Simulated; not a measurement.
The same redistribution along the group B, Al, Ga, In.

Gas-phase electronic energies from the program, PBE0-D4/def2-TZVP geometries. CCSD(T)/CBS adds triple-zeta CCSD(T) − MP2 to the extrapolated MP2 energy (def2 sets, frozen cores). DFT in def2-TZVPP. Elements past krypton have def2 core potentials. For Br, Ga, Hf, In outer-core shells are correlated without core-valence functions, which leaves a few kJ/mol of doubt a bond. Scalar relativity is left out up to krypton. One conformer a species, not always the lowest.

```
                                                                                                             reaction  r2SCAN-D4 (kcal/mol)  B2PLYP (kcal/mol)  ωB97M-V (kcal/mol)
                   `FB(Br)Br` + `C[N](C)[Hf]([OH])([N](C)C)[N](C)C` → `OB(F)Br` + `C[N](C)[Hf]([Br])([N](C)C)[N](C)C`                 -33.1              -32.8               -32.7
`[F][Al]([Br])[Br]` + `C[N](C)[Hf]([OH])([N](C)C)[N](C)C` → `[OH][Al]([F])[Br]` + `C[N](C)[Hf]([Br])([N](C)C)[N](C)C`                 -11.6              -11.7               -10.6
`[F][Ga]([Br])[Br]` + `C[N](C)[Hf]([OH])([N](C)C)[N](C)C` → `[OH][Ga]([F])[Br]` + `C[N](C)[Hf]([Br])([N](C)C)[N](C)C`                  -0.4               -0.2                 0.8
`[F][In]([Br])[Br]` + `C[N](C)[Hf]([OH])([N](C)C)[N](C)C` → `[OH][In]([F])[Br]` + `C[N](C)[Hf]([Br])([N](C)C)[N](C)C`                   8.7                9.1                10.1
```

(1) Give the CCSD(T)/CBS values in the same order. (Best estimate.)

Largest T1 diagnostic: 0.014, for `[OH][In]([F])[Br]`.

## Answers

(1) Computed: -32.9, -11.8, -1.2, 8.0 kcal/mol.

Wall times of runs on species here (4 to 30 atoms): PBE0-D4/def2-TZVPP single point (10 runs), 0.85 to 7 s each on 2 to 11 threads, plus one NVIDIA H100 GPU for 2 of the runs; PBE0-D4/def2-TZVP vibrational analysis (8 runs), 14 s to 2.9 min each on 2 to 4 threads. They ran on various AMD EPYC, Arm Neoverse and Intel Xeon processors (where recorded). Some hosts were shared, and the program was a development build.
